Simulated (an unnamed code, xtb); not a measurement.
# Ligand exchange: CH7NSi + SiH3I → CH9NSi2 + HI

Species: CH7NSi `CN[SiH3]`, singlet; SiH3I `[SiH3]I`, singlet; CH9NSi2 `CN[SiH2][SiH3]`, singlet; HI (hydrogen iodide), singlet. The partners trade H for SiH3: Si–H and I–SiH3 bonds give way to Si–SiH3 and I–H.

Shapes, held fixed at every level: PBE0-D4/def2-TZVP. Flexible molecules stand in one conformer, not always the lowest. Programs: unnamed code, xtb 6.7.1. The zero-point and thermal change to 298 K, harmonic and unscaled (PBE0-D4/def2-TZVP), is -4.6 kJ/mol.

```tsv
level	kind	ΔH(298 K) (kJ/mol)	less CCSD(T)/def2-TZVPP	core time (sum over the molecules)
GFN2-xTB	semi-empirical	+150.0	+73.0	–
HF/def2-SVP	Hartree–Fock	+94.7	+17.7	–
PBE-D4/def2-TZVPP	GGA	+66.2	-10.8	19 s
r2SCAN-D4/def2-TZVPP	meta-GGA	+76.8	-0.2	31 s
BHLYP-D4/def2-TZVPP	global hybrid	+85.8	+8.8	20 s
B2PLYP/def2-TZVPP	double hybrid	+84.4	+7.4	34 s
CCSD(T)/def2-SVP	coupled cluster or CI	+74.4	-2.6	19 s
CCSD/def2-TZVPP	coupled cluster or CI	+79.0	+2.0	–
CCSD(T)/def2-TZVPP	coupled cluster or CI	+77.0	0.0	4.6 min
```

The highest level, CCSD(T)/def2-TZVPP, gives ΔH(298 K) = +77.0 kJ/mol; the levels span +66.2 to +150.0. GFN2-xTB strays far from the other rows. The column of differences is taken from that level and isn't an error. No measured value is set beside it here. For atoms past krypton def2 sets carry core potentials with scalar relativity. Correlated rows may include outer-core shells of I, which these sets cover unevenly. Core time is wall time times threads, on shared x86 and Arm servers, and rough.

Time and hardware: 44 timed runs behind this, on 1 to 4 threads of various Arm Neoverse and Intel Xeon processors (where recorded). Among them: PBE0-D4/def2-TZVP vibrational analysis in the unnamed code (4 runs, 2 to 13 atoms), 3.6 s to 2.8 min each on 2 to 4 threads. Each time covers all that its run computed. Some hosts were shared with other jobs. The unnamed code was a development build.
